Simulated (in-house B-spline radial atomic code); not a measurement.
Sg⁶⁺. Computed with a B-spline radial atomic code. Model: all-electron spherical atom, spin shells full or empty, radial basis limit, no spin-orbit coupling, Breit or QED, empty-state partial waves extrapolated as (l+1/2)^-4, RPA, G0W0 and static COHSEX of the highest shell as one setting changes (uncorrelated shells keep exact exchange).

Empty levels are discrete states of a finite basis, so the steps are uneven.

Without the two-electron picture change, core correlation of heavy ions comes too large.

Given: element Sg; charge 6; filled core Rn; hamiltonian one-electron scalar X2C; mean-field start PBE; highest l of empty states 9; nuclear rms radius 5.9666 fm; lowest nl shells left uncorrelated 12; highest mean-field shell 5f; box radius 9.29 bohr.

Shell: 5f 7 7 (electrons up and down).

```csv
highest empty level kept (hartree),RPA correlation energy (hartree),G0W0 level (eV),G0W0 minus most complete (meV),COHSEX level (eV),linearised minus solved G0W0 (meV)
16.33,-1.8622,-108.4,1147.7,-111.05,-31.5
32.67,-2.2013,-108.91,634.3,-112.55,-35
57.17,-2.4044,-109.23,313.9,-113.59,-37.3
98,-2.5217,-109.42,124.2,-114.24,-38.8
163.33,-2.5718,-109.5,41.8,-114.54,-39.4
294,-2.5903,-109.53,11.6,-114.65,-39.7
490,?,?,?,?,?
980,-2.597,-109.54,1.7,-114.69,-39.7
1960,-2.5979,-109.54,0.3,-114.7,-39.7
4083.3,?,?,?,?,?
9800,-2.5981,-109.54,0,-114.7,-39.7
32667,-2.5981,-109.54,0,-114.7,-39.7
```

What follows for highest empty level kept = 490?

RPA correlation energy -2.5947 hartree; G0W0 level -109.54 eV; G0W0 minus most complete 5.2 meV; COHSEX level -114.68 eV; linearised minus solved G0W0 -39.7 meV.

What follows for highest empty level kept = 4083.3?

RPA correlation energy -2.598 hartree; G0W0 level -109.54 eV; G0W0 minus most complete 0 meV; COHSEX level -114.7 eV; linearised minus solved G0W0 -39.7 meV.

Time and hardware: 12 timed runs behind this needed 1.1 to 1.5 s of wall time each (median 1.2 s), on one thread of Arm Neoverse V2. The hosts were shared, so the times are rough.
